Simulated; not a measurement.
The numbers below are computed, except where a source is named.
Rf+, configuration [Rn] 5f14 6d1 7s2.

Code: a radial shooting solver on a logarithmic mesh with Libxc functionals. Model: Dirac Kohn-Sham, PBE, spin-unpolarised, spherical densities, finite nucleus; open shells fill j = l - 1/2 first; Fermi nuclear charge, rms radius 5.95 fm (estimated from 0.836 A^(1/3) + 0.57 fm).

Energy parts (hartree):
total: -38712.7989
kinetic: 51354.8413
electron-nucleus: -103583.3083
Hartree: 14121.1457
exchange-correlation: -605.4776

Orbitals (lengths in bohr, moments of r in powers of bohr; r(90%) holds 90 % of the orbital's charge):
orbital  occ.  eigenvalue (hartree)  r(90%)
1s1/2       2             -5774.384  0.0212
2s1/2       2             -1133.087  0.0741
2p1/2       2             -1099.669  0.0632
2p3/2       4             -835.3829  0.0792
3s1/2       2             -297.0071   0.180
3p1/2       2             -281.1479   0.172
3p3/2       4             -218.3420   0.202
3d3/2       4             -193.4631   0.179
3d5/2       6             -181.7961   0.187
4s1/2       2             -81.12291   0.374
4p1/2       2             -73.59525   0.374
4p3/2       4             -56.24894   0.429
4d3/2       4             -44.43155   0.429
4d5/2       6             -41.43002   0.444
4f5/2       6             -25.86288   0.433
4f7/2       8             -25.01004   0.440
5s1/2       2             -19.41631   0.741
5p1/2       2             -16.21594   0.766
5p3/2       4             -11.56980   0.884
5d3/2       4              -6.89663   0.975
5d5/2       6              -6.21810    1.02
5f5/2       6              -0.98959    1.46
5f7/2       8              -0.87990    1.51
6s1/2       2              -3.11221    1.63
6p1/2       2              -2.11495    1.81
6p3/2       4              -1.36166    2.22
6d3/2       1              -0.36498    3.68
6d5/2       0              -0.32468    3.96
7s1/2       2              -0.45442    4.40

The highest occupied level is 6d3/2 at -9.932 eV. The electron density at the nucleus is 1.719e+07 e/bohr^3. The density falls to 0.001 e/bohr^3 at r = 4.55 bohr. Summed over all electrons, <r^2> = 71.35 bohr^2, which gives a Langevin (diamagnetic) susceptibility term of -56.5 x 10^-6 cm^3/mol.

The run behind this took 0.29 s on one thread (processor not recorded).
